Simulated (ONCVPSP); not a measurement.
# PW91 ONCV dataset for Rh, scalar-relativistic all-electron reference.

| Quantity | Value |
| --- | --- |
| Element | rhodium (Rh) |
| Generator | ONCVPSP 4.0.1 |
| Type | optimised norm-conserving Vanderbilt (ONCV) |
| Functional | PW91 |
| Relativity | scalar-relativistic |
| Frozen core | [Ar] 3d10 4s2 |
| Valence charge | 15 |
| Reference configuration | 4p6 4d8 5s1 |
| Partial waves | 5s: rc 2.40 bohr, ncon 4, nbas 8, qcut 2.2 1/bohr, 2 projectors, debl 2.7 Ha; 4p: rc 1.70 bohr, ncon 3, nbas 7, qcut 8.9 1/bohr, 2 projectors, debl 1.2 Ha; 4d: rc 1.40 bohr, ncon 4, nbas 9, qcut 8 1/bohr, 2 projectors, debl 2.6 Ha |
| Local potential | polynomial inside 1.00 bohr (lpopt 2, dvloc0 6 Ha) |
| Core correction | polynomial model core, fcfact 0.86 |

In the p channel the program set the typed energies aside and used -1.855, 0.250 Ha.

All-electron outer shells of the reference configuration (PW91, scalar-relativistic, ld1.x):

```
shell  level (eV)  outermost node (bohr)  outermost maximum (bohr)
   4s      -82.56                   0.47                      0.88
   4p      -50.48                   0.47                      0.94
   4d       -6.00                   0.46                      1.14
   5s       -4.36                   1.19                      2.63
```

Results:

- Cutoffs needed: 26 Ha and 31 Ha (the cutoffs (Ha) at which the residual kinetic energy of the hardest occupied pseudo-wave falls to 1 and 0.1 mHa per electron)
- Ghost test: no bound ghost flagged; GHOST(+) flagged for s at 34.9 eV
- Largest excitation error: -11 meV (all-electron minus pseudo) for 4p6 4d8 5s0, out of 4 test configurations
- rms error of d²Exc/dni dnj: 3.06 mHa without and 0.43 mHa with the model core

Generation and tests took about 3.4 s on one core of a shared server CPU.
